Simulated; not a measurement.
Species: neutral neptunium. Configuration: [Rn] 5f4 6d1 7s2 (the NIST ground configuration).

Method: non-relativistic Kohn-Sham, r2SCAN, spin-polarised, spherical densities, point nucleus; open shells are filled with parallel spins first (spin-orbit coupling, left out, can overturn this in heavy ions); meta-GGA in the generalised Kohn-Sham scheme; relativity is left out, which matters for an element this heavy; computed with a radial shooting solver on a logarithmic mesh with Libxc functionals.

Energy parts (Ry):
total: -52672.4233
kinetic: 52661.9193
electron-nucleus: -124935.9076
Hartree: 20488.6299
exchange-correlation: -887.0649

Orbitals (lengths in bohr, moments of r in powers of bohr; r(max) is where P^2 peaks):
orbital  occ.  eigenvalue (Ry)      <r>   <1/r>   r(max)       <r^4>
1s up       1        -7558.529  0.01626   92.43  0.01080   3.142e-07
1s down     1        -7558.529  0.01626   92.43  0.01080   3.142e-07
2s up       1        -1316.054  0.06802   21.94  0.05838  0.00004908
2s down     1        -1316.052  0.06802   21.94  0.05838  0.00004908
2p up       3        -1273.220  0.05736   21.97  0.04520  0.00003042
2p down     3        -1273.219  0.05736   21.97  0.04520  0.00003042
3s up       1        -333.5821   0.1691   8.655   0.1576    0.001573
3s down     1        -333.5194   0.1691   8.656   0.1576    0.001573
3p up       3        -312.6420   0.1604   8.612   0.1477    0.001364
3p down     3        -312.5857   0.1604   8.612   0.1477    0.001364
3d up       5        -273.5765   0.1390   8.556   0.1152   0.0008705
3d down     5        -273.5368   0.1390   8.556   0.1152   0.0008702
4s up       1        -85.13219   0.3598   3.932   0.3431     0.03004
4s down     1        -85.12322   0.3598   3.931   0.3432     0.03003
4p up       3        -75.37781   0.3592   3.851   0.3398     0.03090
4p down     3        -75.36568   0.3592   3.850   0.3399     0.03089
4d up       5        -57.22482   0.3554   3.697   0.3274     0.03212
4d down     5        -57.20400   0.3554   3.696   0.3275     0.03209
4f up       7        -32.15749   0.3418   3.460   0.2781     0.03265
4f down     7        -32.11453   0.3418   3.460   0.2783     0.03255
5s up       1        -18.84827   0.7445   1.815   0.7065      0.5332
5s down     1        -18.64096   0.7423   1.823   0.7048      0.5273
5p up       3        -15.04629   0.7757   1.726   0.7277      0.6457
5p down     3        -14.82336   0.7732   1.734   0.7258      0.6383
5d up       5         -8.39785   0.8609   1.529   0.7806       1.059
5d down     5         -8.14580   0.8581   1.536   0.7782       1.052
5f up       4         -0.92226    1.240   1.063   0.9595       6.981
5f down     0         -0.66297    1.267   1.050   0.9562       8.377
6s up       1         -2.87439    1.656  0.7785    1.512       13.47
6s down     1         -2.69841    1.679  0.7644    1.525       14.24
6p up       3         -1.79942    1.856  0.6903    1.654       22.45
6p down     3         -1.64894    1.884  0.6772    1.670       23.94
6d up       1         -0.31467    2.840  0.4557    2.187       169.2
6d down     0         -0.21562    3.123  0.4229    2.225       291.2
7s up       1         -0.27671    4.543  0.2709    3.976       796.2
7s down     1         -0.23840    4.978  0.2447    4.262        1175
7p up       0         -0.10291    5.505  0.2222    4.804        1831
7p down     0         -0.09999    6.159  0.1952    5.377        2716

The highest occupied level is 7s down at -3.244 eV. The configuration is held as typed, so some empty levels lie below it. The electron density at the nucleus is 5.807e+05 e/bohr^3. For comparison, the ionisation energy in NIST's Atomic Spectra Database is 6.266 eV (measured). In exact Kohn-Sham theory the highest level is minus the ionisation energy, but local and semilocal functionals leave it too shallow, through self-interaction and a potential that decays too fast; potentials with the right tail come closer. Virial ratio -V/T = 2.00020. Summed over all electrons, <r^2> = 116.4 bohr^2, which gives a Langevin (diamagnetic) susceptibility term of -92.2 x 10^-6 cm^3/mol. Spin moment in Bohr magnetons: 5. The spin density at the nucleus is 1.799 e/bohr^3 (1s 0.016, 2s -0.197, 3s -1.036, 4s 0.941, 5s -4.594, 6s 4.322, 7s 2.346).

The calculation behind this needed 0.37 s (wall time) on one thread (processor not recorded).
